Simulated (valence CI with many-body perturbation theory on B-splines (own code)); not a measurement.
**E1 transitions of Db²⁺**

Calculated by valence CI with perturbative core correlation (CI+MBPT): three valence electrons over a frozen Dirac-Fock core [Rn] 5f14, radial functions for each j: 7 s, 7 p, 8 d, 6 f, 4 g, 1 h, with the one-electron correlation potential Σ1 (screened to all orders), the two-electron term Σ2, the three-electron term Σ3, Breit, model QED; selected single and double excitations, second order for the rest, scaled by the run's own slope (own B-spline code, finite nucleus).

No measured spectrum was set against this ion. As an estimate, terms of the open shell hold to 2 to 4 % of their energy, and close levels can change places; different configurations can be misplaced against each other by 1,000 to 8,000 cm⁻¹.

Lines 51 to 100 of 575 in falling wavelength, among levels below 137953 cm⁻¹, chosen from the strongest by gf and those to the six lowest levels. Wavelengths and rates use the calculated energies, so an error of 2000 cm⁻¹ moves a line at 677.3 nm by 14 % and its rate by three times that or more. Electric multipoles are in the length gauge, E1 and E2 with the static RPA response of the core. Weak lines are less certain than strong ones. Lines between different terms over intervals too small for the method are left out, as are lines whose strength nearly cancels. Where a level lies close to another of its J and parity, the split of strength between their lines is uncertain. The highest levels of a list are the least certain.

Levels are named by their leading jj configuration (3d3/2^4 stands for four electrons in 3d with j = 3/2), which in mixed levels can hold well under half, so a name can repeat and another be missing. Letters in brackets count levels of one name in rising energy.

```csv
λ vac (nm),Upper,Lower,A (s⁻¹),log gf,Branch %
677.3,(6d3/2 6d5/2 8p1/2) J=7/2,(6d3/2 6d5/2 8s) J=7/2 [a],1.13e+07,-0.21,1.0
673.3,(6d3/2 6f5/2 7s) J=5/2 [a],(6d5/2 7s 8s) J=7/2 [b],1.07e+07,-0.36,0.6
670.8,(6d3/2^2 6f5/2) J=1/2,(6d3/2^2 7d3/2) J=1/2,3.26e+07,-0.36,2.0
664.7,(6d3/2 6d5/2 8p1/2) J=5/2,(6d3/2 6d5/2 8s) J=7/2 [a],1.87e+07,-0.13,3.0
663.9,(6d3/2 6f7/2 7s) J=9/2 [b],(6d5/2 7s 8s) J=7/2 [a],6.73e+06,-0.35,0.4
662.7,(6d3/2^2 6f7/2) J=5/2,(6d3/2 7p1/2 7p3/2) J=3/2 [a],1.39e+07,-0.26,0.7
649.2,(6d3/2^2 8p1/2) J=3/2,(6d3/2^2 8s) J=5/2,5.41e+07,0.14,34.9
644.6,(6d3/2 7s 8p3/2) J=5/2 [a],(6d3/2 6d5/2 8s) J=7/2 [a],9.46e+06,-0.45,0.7
626.1,(6d3/2 6f7/2 7s) J=7/2,(6d3/2 6d5/2 8s) J=7/2 [a],8.13e+06,-0.42,0.4
625.1,(6d3/2^2 6f5/2) J=3/2,(6d3/2^2 7d3/2) J=1/2,2.20e+07,-0.29,0.8
614.4,(6d3/2^2 6f5/2) J=5/2,(6d3/2^2 7d3/2) J=5/2,2.34e+07,-0.10,0.8
610.5,(6d3/2 7s 8p1/2) J=5/2,(6d3/2 7s 8s) J=5/2,3.70e+07,0.09,18.6
609.6,(6d3/2 7s 8p1/2) J=3/2 [a],(6d3/2 7s 8s) J=3/2 [a],3.33e+07,-0.13,27.2
606.0,(6d3/2 7s 8p1/2) J=3/2 [b],(6d3/2 7s 8s) J=5/2,5.51e+07,0.08,26.1
598.9,(6d3/2 7s 8p1/2) J=1/2,(6d3/2 7s 8s) J=3/2 [a],4.88e+07,-0.28,21.1
580.0,(6d3/2 7s 8p1/2) J=3/2 [a],(6d3/2 7s 8s) J=1/2,4.12e+07,-0.08,33.6
567.3,(7s^2 8p1/2) J=1/2,(7s^2 8s) J=1/2,5.98e+07,-0.24,23.5
557.0,(6d3/2 7s 8p1/2) J=5/2,(6d3/2 7s 8s) J=3/2 [a],1.46e+07,-0.39,7.3
464.8,(6d3/2 6f5/2 7s) J=5/2 [a],(6d3/2 7s 8s) J=3/2 [b],3.68e+07,-0.15,2.0
456.9,(6d3/2^2 8p3/2) J=7/2,(6d3/2^2 8s) J=5/2,1.12e+08,0.45,28.9
455.8,(6d3/2 6d5/2 8p1/2) J=5/2,(6d3/2 7s 8s) J=5/2,2.52e+07,-0.33,4.0
450.7,(6d3/2^2 8p3/2) J=3/2,(6d3/2^2 8s) J=5/2,3.52e+07,-0.37,9.5
450.5,(6d3/2^2 8p3/2) J=5/2,(6d3/2^2 8s) J=5/2,7.09e+07,0.11,20.7
448.9,(6d3/2^2 8p3/2) J=1/2,(6d3/2^2 8s) J=3/2,1.50e+08,-0.04,34.2
447.0,(6d3/2^2 8p3/2) J=3/2,(6d3/2^2 8s) J=3/2,1.28e+08,0.19,34.6
446.9,(6d3/2^2 6f5/2) J=7/2,(6d3/2^2 8s) J=5/2,4.00e+07,-0.02,9.6
446.7,(6d3/2^2 8p3/2) J=5/2,(6d3/2^2 8s) J=3/2,7.97e+07,0.16,23.2
427.4,(6d3/2 7s 8p3/2) J=3/2,(6d3/2 7s 8s) J=3/2 [a],7.13e+07,-0.11,15.3
425.3,(6d3/2 6d5/2 8p1/2) J=5/2,(6d3/2 7s 8s) J=3/2 [a],6.95e+07,0.05,10.9
422.5,(6d3/2 7s 8p3/2) J=7/2,(6d3/2 7s 8s) J=5/2,1.50e+08,0.51,21.4
421.4,(6d3/2 6f5/2 7s) J=5/2 [a],(6d3/2 7s 8s) J=5/2,3.63e+07,-0.24,2.0
416.9,(6d3/2 7s 8p3/2) J=5/2 [a],(6d3/2 7s 8s) J=3/2 [a],3.47e+07,-0.27,2.4
412.7,(6d3/2 7s 8p3/2) J=3/2,(6d3/2 7s 8s) J=1/2,1.06e+08,0.04,22.8
406.9,(6d3/2 7s 8p3/2) J=5/2 [b],(6d3/2 7s 8s) J=3/2 [a],4.47e+07,-0.18,2.8
399.5,(6d3/2 7s 8p3/2) J=1/2,(6d3/2 7s 8s) J=1/2,1.54e+08,-0.13,43.5
289.0,(6d3/2 7s 7p1/2) J=3/2 [b],(6d3/2^2 7s) J=1/2,2.08e+07,-0.98,9.0
284.7,(6d5/2 7s 7d5/2) J=9/2 [a],(6d5/2^2 7p3/2) J=11/2,5.66e+07,-0.16,8.3
284.4,(6d5/2^2 8s) J=7/2,(6d5/2^2 7p3/2) J=7/2 [a],5.03e+07,-0.31,3.6
284.3,(6d3/2^2 8s) J=5/2,(6d3/2^2 7p3/2) J=7/2,9.73e+07,-0.15,8.6
280.7,(6d3/2 6d5/2 8s) J=9/2,(6d3/2 6d5/2 7p3/2) J=9/2 [b],9.50e+07,0.05,8.4
279.0,(6d3/2 6d5/2 8s) J=7/2 [a],(6d3/2 6d5/2 7p3/2) J=7/2 [b],5.40e+07,-0.30,5.2
276.0,(6d3/2 6d5/2 8s) J=5/2 [a],(6d3/2 6d5/2 7p3/2) J=7/2 [b],6.81e+07,-0.33,6.1
275.9,(6d3/2 6d5/2 8s) J=5/2 [a],(6d3/2 6d5/2 7p3/2) J=5/2 [a],8.54e+07,-0.23,7.7
275.9,(6d3/2 6d5/2 8s) J=7/2 [b],(6d3/2 6d5/2 7p3/2) J=9/2 [b],1.04e+08,-0.02,8.7
275.8,(6d3/2^2 8s) J=3/2,(6d3/2^2 7p3/2) J=5/2,1.01e+08,-0.34,8.9
267.5,(6d3/2 6d5/2 8s) J=7/2 [b],(6d3/2 6d5/2 7p3/2) J=7/2 [c],1.21e+08,0.02,10.1
265.7,(6d3/2^2 8s) J=3/2,(6d3/2^2 7p3/2) J=1/2,1.34e+08,-0.25,11.8
262.2,(6d3/2 6d5/2 8s) J=7/2 [a],(6d3/2 6d5/2 7p3/2) J=9/2 [a],2.20e+08,0.26,21.0
261.8,(6d3/2 6d5/2 7p1/2) J=5/2 [a],(6d3/2^2 6d5/2) J=3/2,6.15e+07,-0.42,17.9
261.8,(6d3/2 6d5/2 8s) J=3/2 [a],(6d3/2 6d5/2 7p3/2) J=5/2 [b],1.40e+08,-0.24,10.7
```

(1) How does gf follow from A for the line at 614.4 nm?

## Answers

(1) gf = 1.4992 × (2J+1)_upper × A / σ², with σ = 16277 cm⁻¹ and 2J+1 = 6: gf = 0.794.

Cost: the calculation behind this took 2.4 min of wall time on one thread of Intel Xeon at 2.3 GHz. The host was shared with other jobs, which can slow a run.
